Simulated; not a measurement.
Reactions of `O[SiH](F)[SiH](O)F`.

Program: an electronic-structure code. Geometries: PBE0-D4/def2-TZVP. ΔE: electronic, gas phase. CCSD(T)/CBS is the MP2 limit (def2-TZVPP, def2-QZVPP) plus CCSD(T) − MP2 in def2-TZVPP, frozen cores. This one scheme is used for every species, atoms too. Functionals use def2-TZVPP. Open shells (•) are unrestricted, without spin–orbit coupling. Spin–orbit coupling would lower the free atoms: a little for F, O, Si. One conformer a species, not always the lowest.

```
                                                                                       reaction  B2PLYP (kJ/mol)  CCSD/CBS(def2) (kJ/mol)  ωB97M-V (kJ/mol)  MP2/CBS(def2) (kJ/mol)  CCSD(T)/CBS(def2) (kJ/mol)
                                               `O[Si@H](F)[Si@H](O)F` → F• + `O[SiH][SiH](O)F`•              638                      647               647                     689                         655
                                            `O[Si@H](F)[Si@H](O)F` → 2 F• + 4 H• + 2 O• + 2 Si•             3841                     3860              3893                    4041                        3919
              `O[Si@H](F)[Si@H](O)F` + `CO[SiH](Cl)Cl` → `O[SiH](F)[SiH](Cl)Cl` + `CO[SiH](O)F`              -21                      -23               -22                     -22                         -23
`O[Si@H](F)[Si@H](O)F` + `CN([SiH2]Cl)[SiH2]Cl` → `CN([SiH2]Cl)[SiH](O)F` + `O[SiH](F)[SiH2]Cl`              -21                      -25               -26                     -23                         -25
                           `O[Si@H](F)[Si@H](O)F` + `N[SiH3]` → `O[SiH](F)N[SiH3]` + `O[SiH2]F`             -116                     -120              -118                    -125                        -118
                              `O[Si@H](F)[Si@H](O)F` + `C=C` → `C=C[Si@@H](O)[Si@@H](O)F` + H–F              146                      139               141                     133                         135
```

Largest T1 diagnostic: 0.015, for `O[SiH][SiH](O)F`•.

Wall-clock times of runs on species here (2 to 14 atoms): PBE0-D4/def2-TZVPP single point (14 runs), 0.15 to 7 s each on 2 to 4 threads, plus one NVIDIA H100 GPU for 3 of the runs; PBE0-D4/def2-TZVP vibrational analysis (8 runs), 1.2 s to 3.2 min each on 2 to 4 threads. They ran on various AMD EPYC and Arm Neoverse processors (where recorded). Some hosts and some GPUs were shared with other jobs. The program was a development build.
